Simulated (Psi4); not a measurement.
Psi4 was given this input:
```
memory 2 GB

molecule mol {
1 1
  Si    1.070506   -0.624528    0.041337
  Si   -0.945683    0.497519   -0.028809
  H     2.025848    0.517458   -0.115249
  H    -1.737688    1.747244   -0.124543
  H    -2.035677   -0.486568    0.064397
}

set basis 6-31g
set reference rks

energy('b3lyp')
print_variables()
```

Problem. What is the computed total energy (B3LYP/6-31G in Psi4)?

Solution. -580.328324 Ha

Problem. What is the computed nuclear repulsion energy (B3LYP/6-31G)?

Solution. 67.2923 Eh

Problem. What number of basis functions does B3LYP/6-31G give?

Solution. 32
